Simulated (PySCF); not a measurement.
## Mt⁸⁵⁺: ionisation energy

Mt⁸⁵⁺ [Ar] 3d6 [3d3/2^4 3d5/2^2, M_J = 4] → Mt⁸⁶⁺ [Ar] 3d5 [3d3/2^4 3d5/2^1, M_J = 5/2], as a difference of total energies. Computed with PySCF 2.14 in an even-tempered Gaussian basis (14 s from 37 bohr⁻², ratio 2.8; 13 p from 48 bohr⁻², ratio 2.8; 8 d from 48 bohr⁻², ratio 2.8; 3 f from 160 bohr⁻², ratio 3), with the two-component X2C-1e Hamiltonian. Correlated levels: [Ne] frozen; the 58 highest virtual spinors dropped. "Screened" scales the spin-orbit matrix elements by Boettger's factors to mimic the two-electron term; Breit and QED terms are absent.

| method | ionisation energy (eV) |
| --- | --- |
| GHF (spin-free) | 12473.6 |
| GMP2 (spin-free) | 12474.7 |
| GHF (screened spin-orbit) | 12323.7 |
| GMP2 (screened spin-orbit) | 12323.6 |

Breit and QED terms and the two-electron picture change are absent.

The spin-free rows relax to the high-spin LS determinant and lack the spin-orbit shift.

The labels give the starting determinants; with spin-orbit coupling the two ends relaxed to ⟨J²⟩ = 20.00, ⟨L²⟩ = 14.43, ⟨S²⟩ = 2.88 and ⟨J²⟩ = 8.75, ⟨L²⟩ = 7.72, ⟨S²⟩ = 2.81.

For comparison: 12320 ± 220 eV (theoretical estimate listed by NIST; NIST Atomic Spectra Database, ionization energies).
